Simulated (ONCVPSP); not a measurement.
Pseudopotential generation for fermium: ONCV, PBE, scalar-relativistic.

The input file (ONCVPSP 4.0.1):

```
# ATOM AND REFERENCE CONFIGURATION
# atsym  z   nc   nv     iexc    psfile
  Fm 100.00   13    5        4      upf
#
#   n    l    f
    1    0    2.00
    2    0    2.00
    2    1    6.00
    3    0    2.00
    3    1    6.00
    3    2   10.00
    4    0    2.00
    4    1    6.00
    4    2   10.00
    4    3   14.00
    5    0    2.00
    5    1    6.00
    5    2   10.00
    5    3   11.50
    6    0    2.00
    6    1    6.00
    6    2    0.50
    7    0    2.00
#
# PSEUDOPOTENTIAL AND OPTIMIZATION
# lmax
    3
#
#   l,   rc,      ep,       ncon, nbas, qcut
    0    2.00    0.00    5    9    6.70
    1    2.20    0.00    5    8    6.00
    2    3.45    0.00    3    8    4.10
    3    1.05    0.00    4    9   11.60
#
# LOCAL POTENTIAL
# lloc, lpopt,  rc(5),   dvloc0
    4    4    0.70    0.00
#
# VANDERBILT-KLEINMAN-BYLANDER PROJECTORs
# l, nproj, debl
    0    3    1.50
    1    1    0.50
    2    2    1.80
    3    2    0.30
#
# MODEL CORE CHARGE
# icmod, fcfact, rcfact
    1    0.40    0.00
#
# LOG DERIVATIVE ANALYSIS
# epsh1, epsh2, depsh
   -4.00    5.00    0.02
#
# OUTPUT GRID
# rlmax, drl
    6.00    0.01
#
# TEST CONFIGURATIONS
# ncnf
    4
# nvcnf
#   n    l    f
    5
    5    3   12.00
    6    0    2.00
    6    1    6.00
    6    2    0.00
    7    0    2.00
#
    5
    5    3   12.00
    6    0    2.00
    6    1    6.00
    6    2    0.00
    7    0    1.00
#
    5
    5    3   12.00
    6    0    2.00
    6    1    6.00
    6    2    0.00
    7    0    0.00
#
    5
    5    3   11.00
    6    0    2.00
    6    1    6.00
    6    2    1.00
    7    0    1.00
#
```

Command:

```bash
oncvpsp.x < Fm.dat > Fm.out
```

Output (shortened: citation, most of the input echo, consistency checks and plot data are left out):

```
ONCVPSP  (Optimized Norm-Conservinng Vanderbilt PSeudopotential)
scalar-relativistic version 4.0.1

#   n    l    f        energy (Ha)
    1    0    2.00    -5.2550346E+03
    2    0    2.00    -1.0154469E+03
    2    1    6.00    -8.1387226E+02
    3    0    2.00    -2.6304059E+02
    3    1    6.00    -2.0822052E+02
    3    2   10.00    -1.6717400E+02
    4    0    2.00    -7.0195882E+01
    4    1    6.00    -5.2382372E+01
    4    2   10.00    -3.6742824E+01
    4    3   14.00    -2.0926446E+01
    5    0    2.00    -1.6181176E+01
    5    1    6.00    -1.0477875E+01
    5    2   10.00    -5.1234047E+00
    5    3   11.50    -2.7312404E-01
    6    0    2.00    -2.2898541E+00
    6    1    6.00    -9.8012924E-01
    6    2    0.50    -4.0276545E-02
    7    0    2.00    -1.6678025E-01

Reference configufation results
  iterations    35
  all-electron total energy (Ha)   -3.47335480D+04

Begin loop to  construct optimized pseudo wave functions
and semi-local pseudopoentials for all angular momenta

   Wellstate for l =  0  n =  8
     eigenvalue =   1.3332
     asymptotic potential =   1.8332
     half-point radius =  3.7322

Calculating optimized projector #   1

 for l=   0

    Fraction of norm inside rc  0.956248
    Optimizing pswf for qcut=   6.70 a_B^-1,  ecut=  22.41 Ha
    Residual kinetic energy error=  1.04D-05 Ha

    Energy error per electron        Cutoff
         Ha          eV             Ha
         0.01000     0.27211       13.60
         0.00100     0.02721       17.10
         0.00010     0.00272       19.74
         0.00001     0.00027       23.95

Calculating optimized projector #   2

 for l=   0

    Fraction of norm inside rc  0.059926
    Optimizing pswf for qcut=   6.70 a_B^-1,  ecut=  22.41 Ha
    Residual kinetic energy error=  3.86D-06 Ha

    Energy error per electron        Cutoff
         Ha          eV             Ha
         0.01000     0.27211       10.57
         0.00100     0.02721       15.27
         0.00010     0.00272       18.60
         0.00001     0.00027       21.39

Calculating optimized projector #   3

 for l=   0

    Fraction of norm inside rc  0.142144
    Optimizing pswf for qcut=   6.70 a_B^-1,  ecut=  22.41 Ha
    Residual kinetic energy error=  2.11D-05 Ha

    Energy error per electron        Cutoff
         Ha          eV             Ha
         0.01000     0.27211       13.57
         0.00100     0.02721       17.62
         0.00010     0.00272       20.56
         0.00001     0.00027       24.49

Calculating optimized projector #   1

 for l=   1

    Fraction of norm inside rc  0.871861
    Optimizing pswf for qcut=   6.01 a_B^-1,  ecut=  18.05 Ha
    Residual kinetic energy error=  5.74D-05 Ha

    Energy error per electron        Cutoff
         Ha          eV             Ha
         0.01000     0.27211        9.59
         0.00100     0.02721       14.07
         0.00010     0.00272       17.30
         0.00001     0.00027       37.15

   Wellstate for l =  2  n =  9
     eigenvalue =   1.7597
     asymptotic potential =   2.2597
     half-point radius =  6.3020

Calculating optimized projector #   1

 for l=   2

    Fraction of norm inside rc  0.567724
    Optimizing pswf for qcut=   4.10 a_B^-1,  ecut=   8.42 Ha
    Residual kinetic energy error=  3.88D-07 Ha

    Energy error per electron        Cutoff
         Ha          eV             Ha
         0.01000     0.27211        3.78
         0.00100     0.02721        5.21
         0.00010     0.00272        6.40
         0.00001     0.00027        7.20

Calculating optimized projector #   2

 for l=   2

    Fraction of norm inside rc  0.232655
    Optimizing pswf for qcut=   4.10 a_B^-1,  ecut=   8.42 Ha
    Residual kinetic energy error=  2.78D-05 Ha

    Energy error per electron        Cutoff
         Ha          eV             Ha
         0.01000     0.27211        5.40
         0.00100     0.02721        6.80
         0.00010     0.00272        7.90
         0.00001     0.00027       10.94

   Wellstate for l =  3  n =  6
     eigenvalue =   0.0269
     asymptotic potential =   0.5269
     half-point radius = 83.4851

Calculating optimized projector #   1

 for l=   3

    Fraction of norm inside rc  0.553125
    Optimizing pswf for qcut=  11.58 a_B^-1,  ecut=  67.06 Ha
    Residual kinetic energy error=  2.77D-03 Ha

    Energy error per electron        Cutoff
         Ha          eV             Ha
         0.01000     0.27211       60.06
         0.00100     0.02721      101.21
         0.00010     0.00272      300.06
         0.00001     0.00027      370.61

Calculating optimized projector #   2

 for l=   3

    Fraction of norm inside rc  0.000004
    Optimizing pswf for qcut=  11.58 a_B^-1,  ecut=  67.06 Ha
    Residual kinetic energy error=  5.21D-04 Ha

    Energy error per electron        Cutoff
         Ha          eV             Ha
         0.01000     0.27211        0.01
         0.00100     0.02721        0.12

Construct Vanderbilt / Kleinmman-Bylander projectors

B matrix Hermiticity error, ll=   0
   1   2    2.5631E-04
   1   3   -6.0580E-04
   2   3    8.2649E-05

  Orthonormal projector coefficients  2.7157E+01  4.6699E+00  4.5607E-01

B matrix Hermiticity error, ll=   2
   1   2    6.5258E-05

  Orthonormal projector coefficients  5.7766E+00 -1.6895E+00

B matrix Hermiticity error, ll=   3
   1   2    4.9354E-07

  Orthonormal projector coefficients -2.1445E+02  8.1882E+00

Model core correction analysis
  based on d2Exc/dn_idn_j

d2excae - all-electron derivatives

   -1.567647D-02   -1.455907D-02   -1.045589D-02   -2.578142D-03
   -1.513409D-03
   -1.455871D-02   -2.170235D-02   -1.690404D-02   -3.150623D-03
   -1.206360D-03
   -1.045393D-02   -1.690434D-02   -1.972454D-02   -7.193979D-03
   -3.182845D-03
   -2.632986D-03   -3.163055D-03   -7.375263D-03   -9.150699D-03
   -8.894227D-03
   -1.604756D-03   -1.225959D-03   -3.476429D-03   -9.138571D-03
   -1.101549D-02

d2excps - pseudofunction derivatives with no core correction

   -2.727869D-02   -2.119198D-02   -1.357583D-02   -2.718297D-03
   -2.032736D-03
   -2.119172D-02   -2.374185D-02   -1.812343D-02   -3.326296D-03
   -1.359228D-03
   -1.357394D-02   -1.812378D-02   -1.988112D-02   -7.243844D-03
   -3.297182D-03
   -2.773102D-03   -3.338724D-03   -7.425175D-03   -9.471499D-03
   -9.070652D-03
   -2.124035D-03   -1.378826D-03   -3.590818D-03   -9.315053D-03
   -1.103424D-02

rms 2nd derivative error    3.162998E-03

Polynomial model core charge

d2excps - pseudofunction derivatives with core correction

   -1.668423D-02   -1.578796D-02   -1.149648D-02   -2.626837D-03
   -1.589017D-03
   -1.578763D-02   -1.999187D-02   -1.646420D-02   -3.240864D-03
   -1.100763D-03
   -1.149455D-02   -1.646449D-02   -1.905037D-02   -7.182468D-03
   -3.195974D-03
   -2.681642D-03   -3.253285D-03   -7.363783D-03   -9.450836D-03
   -9.055743D-03
   -1.680297D-03   -1.120353D-03   -3.489608D-03   -9.300139D-03
   -1.100211D-02

rms 2nd derivative error    6.377039E-04

Pseudoatom total energy -162.872749

Diagnostic tests using Vanderbilt-Kleinman-Bylander pseudopotentials
  1 or more projectors used as specified by nproj input data

   l    rcore       rmatch      e in        delta e   norm test  slope test

   0   2.0082345   2.0692088  -2.2898541   0.0000029   1.0002140   1.0002048
   0   2.0082345   2.0692088  -0.1667803   0.0000023   1.0000348   1.0000282
   0   2.0082345   2.0692088   1.3332197   0.0000301   1.0002693   1.0002693

   1   2.2099483   2.2770471  -0.9801292  -0.0000015   0.9999972   1.0000014

   2   3.4612316   3.5663221  -0.0402765  -0.0000029   1.0000087   0.9999495
   2   3.4612316   3.5663221   1.7597234  -0.0000126   1.0000358   1.0000358

   3   1.0525252   1.0844821  -0.2731240  -0.0000836   1.0003083   1.0000507
   3   1.0525252   1.0844821   0.0268760  -0.0002574   1.0005837   1.0005837

 Testing for bound ghosts
   n   l    E NL Schr. Eq   E Basis Diag.   E Cutoff

       0                      -24.795864    111.55  WARNING - GHOST(-)
   1   0       -2.289851       -2.289845    111.55
   2   0       -0.166778       -0.132173    111.55

       1                      -14.112374     45.79  WARNING - GHOST(-)
   2   1       -0.980131       -0.980110     45.79

       2                       -8.443487     28.72  WARNING - GHOST(-)
   3   2       -0.040279       -0.038687     28.72

   4   3       -0.273208       -0.260322    445.10

 Testing for highly-localized positive-energy ghosts
       l    <radius>/rc     E Basis Diag.   E Cutoff

       0        0.652102       13.212417    111.55  WARNING - GHOST(+)

       3        0.907211       12.287093    445.10  WARNING - GHOST(+)

       3        0.424519       75.157805    445.10  WARNING - GHOST(+)

Test configuration 0

   n   l     f        eae           eps        diff
   1   0  2.0000-5255.03463031
   2   0  2.0000-1015.44690549
   2   1  6.0000 -813.87226204
   3   0  2.0000 -263.04058932
   3   1  6.0000 -208.22051950
   3   2 10.0000 -167.17400429
   4   0  2.0000  -70.19588178
   4   1  6.0000  -52.38237155
   4   2 10.0000  -36.74282374
   4   3 14.0000  -20.92644555
   5   0  2.0000  -16.18117603
   5   1  6.0000  -10.47787459
   5   2 10.0000   -5.12340470
   5   3 11.5000   -0.27312404   -0.27320767   -8.36D-05
   6   0  2.0000   -2.28985410   -2.28985116    2.94D-06
   6   1  6.0000   -0.98012924   -0.98013071   -1.47D-06
   6   2  0.5000   -0.04027655   -0.04027948   -2.93D-06
   7   0  2.0000   -0.16678025   -0.16677800    2.26D-06

    Total energies and differences
      AE_ref= -3.47335480D+04  AE_tst= -3.47335480D+04  dif=  0.00D+00
      PS_ref= -1.62872749D+02  PS_tst= -1.62872749D+02  dif=  8.53D-14
      PSP excitation error= -8.53D-14

Test configuration 1

   n   l     f        eae           eps        diff
   1   0  2.0000-5254.92967512
   2   0  2.0000-1015.33784018
   2   1  6.0000 -813.76335592
   3   0  2.0000 -262.92652620
   3   1  6.0000 -208.10641914
   3   2 10.0000 -167.06009585
   4   0  2.0000  -70.08227655
   4   1  6.0000  -52.26891678
   4   2 10.0000  -36.62935792
   4   3 14.0000  -20.81245903
   5   0  2.0000  -16.06849230
   5   1  6.0000  -10.36689524
   5   2 10.0000   -5.01590398
   5   3 12.0000   -0.18262801   -0.18217141    4.57D-04
   6   0  2.0000   -2.20743700   -2.20690568    5.31D-04
   6   1  6.0000   -0.91502513   -0.91517131   -1.46D-04
   7   0  2.0000   -0.14871187   -0.14869500    1.69D-05

    Total energies and differences
      AE_ref= -3.47335480D+04  AE_tst= -3.47336485D+04  dif= -1.00D-01
      PS_ref= -1.62872749D+02  PS_tst= -1.62971939D+02  dif= -9.92D-02
      PSP excitation error= -1.26D-03

Test configuration 2

   n   l     f        eae           eps        diff
   1   0  2.0000-5255.18094973
   2   0  2.0000-1015.58821418
   2   1  6.0000 -814.01373605
   3   0  2.0000 -263.17612330
   3   1  6.0000 -208.35600928
   3   2 10.0000 -167.30970415
   4   0  2.0000  -70.33198841
   4   1  6.0000  -52.51864681
   4   2 10.0000  -36.87907963
   4   3 14.0000  -21.06209887
   5   0  2.0000  -16.31831408
   5   1  6.0000  -10.61691768
   5   2 10.0000   -5.26627206
   5   3 12.0000   -0.43355068   -0.43304948    5.01D-04
   6   0  2.0000   -2.45999570   -2.45935755    6.38D-04
   6   1  6.0000   -1.16690517   -1.16696479   -5.96D-05
   7   0  1.0000   -0.35165283   -0.35159232    6.05D-05

    Total energies and differences
      AE_ref= -3.47335480D+04  AE_tst= -3.47334009D+04  dif=  1.47D-01
      PS_ref= -1.62872749D+02  PS_tst= -1.62724254D+02  dif=  1.48D-01
      PSP excitation error= -1.41D-03

Test configuration 3

psatom: WARNING lschvkbb convergence error n,l,iter=   3   2   3
ea(ii),et,emin,emax -4.027948E-02 -4.430742E-02 -4.430742E-02 -4.430742E-02
run_config: WARNING for fully non-local PS atom, stg. 1
 WARNING no output for configuration 4

Test configuration 4

   n   l     f        eae           eps        diff
   1   0  2.0000-5255.38313906
   2   0  2.0000-1015.79882018
   2   1  6.0000 -814.22398656
   3   0  2.0000 -263.39798437
   3   1  6.0000 -208.57795080
   3   2 10.0000 -167.53116516
   4   0  2.0000  -70.55262936
   4   1  6.0000  -52.73890266
   4   2 10.0000  -37.09932518
   4   3 14.0000  -21.28354856
   5   0  2.0000  -16.53631538
   5   1  6.0000  -10.83091734
   5   2 10.0000   -5.47222826
   5   3 11.0000   -0.60353933   -0.60606695   -2.53D-03
   6   0  2.0000   -2.61025308   -2.61228389   -2.03D-03
   6   1  6.0000   -1.28220566   -1.28302284   -8.17D-04
   6   2  1.0000   -0.27884753   -0.27792334    9.24D-04
   7   0  1.0000   -0.38530792   -0.38574320   -4.35D-04

    Total energies and differences
      AE_ref= -3.47335480D+04  AE_tst= -3.47331346D+04  dif=  4.13D-01
      PS_ref= -1.62872749D+02  PS_tst= -1.62459200D+02  dif=  4.14D-01
      PSP excitation error= -1.24D-04
```

Note: ghosts flagged at negative energy: s at -674.7 eV, p at -384.0 eV, d at -229.8 eV; GHOST(+) flagged for f at 334.3 eV, s at 359.5 eV. A true bound ghost makes a file unfit for plane-wave use.

The run took about 9.5 s on one core of a shared server CPU.
